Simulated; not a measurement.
`[SiH3]C[CH2][InH2]` + NH₃ → `N[CH2][InH2]` + `C[SiH3]`  (substitution at a C–C bond)

Calculated with an electronic-structure code (gas phase, PBE0-D4/def2-TZVP geometries, no zero-point term in ΔE). CCSD(T)/CBS adds triple-zeta CCSD(T) − MP2 to the extrapolated MP2 energy (def2 sets, frozen cores). This one scheme is used for every species. DFT in def2-TZVPP. Elements past krypton have def2 core potentials. For In outer-core shells are correlated without core-valence functions, which leaves a few kJ/mol of doubt a bond. One conformer a species, not always the lowest.

`[SiH3]C[CH2][InH2]`:

```xyz
13

Si   -0.712    0.480    1.396
C     0.216   -0.981    0.694
C     1.089   -0.490   -0.466
In   -0.139    0.601   -1.907
H    -1.804    0.156    2.350
H     0.202    1.479    2.009
H    -1.342    1.167    0.204
H    -0.525   -1.707    0.342
H     0.796   -1.486    1.476
H     1.884    0.168   -0.105
H     1.577   -1.327   -0.975
H     0.283    2.172   -2.489
H    -1.525   -0.232   -2.530
```

NH₃:

```xyz
4

N     0.099   -0.122    0.234
H     0.450    0.821    0.125
H     0.363   -0.636   -0.597
H    -0.912   -0.064    0.238
```

`N[CH2][InH2]`:

Cartesian coordinates in Å:
```
N -0.379 0.819 -1.157
C 0.543 -0.080 -0.474
In -0.120 -0.413 1.564
H -1.322 0.452 -1.160
H -0.114 0.957 -2.126
H 1.525 0.397 -0.407
H 0.705 -1.050 -0.970
H -1.818 -0.282 1.887
H 0.978 -0.800 2.843
```

`C[SiH3]`:

Z-matrix (Å, degrees):
```
C
Si 1 1.871
H 1 1.092 2 110.8
H 1 1.092 2 110.8 3 -120.0
H 1 1.092 2 110.8 3 120.0
H 2 1.488 1 110.7 3 -179.9
H 2 1.488 1 110.7 3 -59.9
H 2 1.488 1 110.7 3 60.1
```

```csv
species,BHLYP energy (Eh)
`[SiH3]C[CH2][InH2]`,-561.11461
NH₃,-56.54749
`N[CH2][InH2]`,-286.44823
`C[SiH3]`,-331.20404
```

Q: Work out ΔE.

A: ΔE = (-286.44823) + (-331.20404) − (-561.11461) − (-56.54749) = 0.00983 Eh = +25.8 kJ/mol. CCSD(T)/CBS gives +48.7 kJ/mol.

Largest T1 diagnostic among the species: 0.013.

At CCSD(T), def2-SVP lies −14.6 kJ/mol from the extrapolated value and def2-TZVPP −5.4 kJ/mol. From BLYP to BHLYP (50 % exact exchange), in def2-TZVPP and without D4, ΔE moves by +4.6 kJ/mol.

Wall-clock times of runs on species here (4 to 13 atoms): PBE0-D4/def2-TZVPP single point (4 runs), 0.46 to 7.5 s each on 2 to 4 threads; CCSD(T)/def2-SVP single point (4 runs), 0.35 to 9 s each on 2 to 4 threads; CCSD(T)/def2-TZVPP single point (4 runs), 1.6 s to 5.2 min each on 2 to 4 threads, plus one NVIDIA H100 GPU for one of the runs; PBE0-D4/def2-TZVP relaxation (4 runs), 2.4 to 94 s each on 2 to 4 threads; PBE0-D4/def2-TZVP vibrational analysis (4 runs), 7.5 s to 4.1 min each on 2 to 4 threads. They ran on various AMD EPYC and Arm Neoverse processors. The hosts and some GPUs were shared, and the program was a development build.
